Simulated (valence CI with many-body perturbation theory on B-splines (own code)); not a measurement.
## Es²⁷⁺: key properties

Calculated by configuration interaction combined with many-body perturbation theory (CI+MBPT): four valence electrons over a frozen Dirac-Fock core [Xe] 4f14, radial functions for each j: 9 s, 9 p, 10 d, 8 f, 5 g, 3 h, 1 i, with the one-electron correlation potential Σ1, the two-electron term Σ2, the three-electron term Σ3, Breit, model QED; selected CI, second order for the rest (own B-spline code, finite nucleus).

No measured spectrum was set against this ion. As an estimate, large intervals hold to a few tenths of a per cent, small ones and those within an open d or f shell to about a per cent. Only levels of the ground parity were solved; by the run's estimate the other parity begins above the list, which can be wrong where configurations are misplaced.

Levels are named by their leading jj configuration (3d3/2^4 stands for four electrons in 3d with j = 3/2), which in mixed levels can hold well under half, so a name can repeat and another be missing.

Rates and lifetimes use the calculated energies. Strong lines usually hold to 10 to 20 %, long lifetimes can be off by a factor of two.

Question: What is the ground level?

Answer: (5d3/2^4) J=0, composition 60 % 5d4 3P + 26 % 5d4 5D + 14 % 5d4 1S.

Question: What is the ionisation energy?

Answer: 791.8 eV; NIST lists 790 ± 4 eV (theoretical).

Question: How well does LS coupling describe the low levels?

Answer: Among the lowest 20 levels the leading LS term, summed over configurations, holds 48 % on average. For single configurations the figures are 48 % in LS and 97 % in jj coupling. Terms mix most in the J = 4 level at 18.518 eV, where the leading one holds 28 %.

Question: Name the longest-lived excited levels whose lifetime is computed, and their main decay.

Answer: (5d3/2^3 5d5/2) J=3 at 19.792 eV lives 80.5 ms, mostly by M1 to (5d3/2^3 5d5/2) J=4. The lifetime of (5d3/2^3 5d5/2) J=4 is too uncertain to give, and may be longer.

Run time: the run behind this took 2.3 min on one thread of Intel Xeon Platinum 8559C (Emerald Rapids). The host was shared with other jobs.
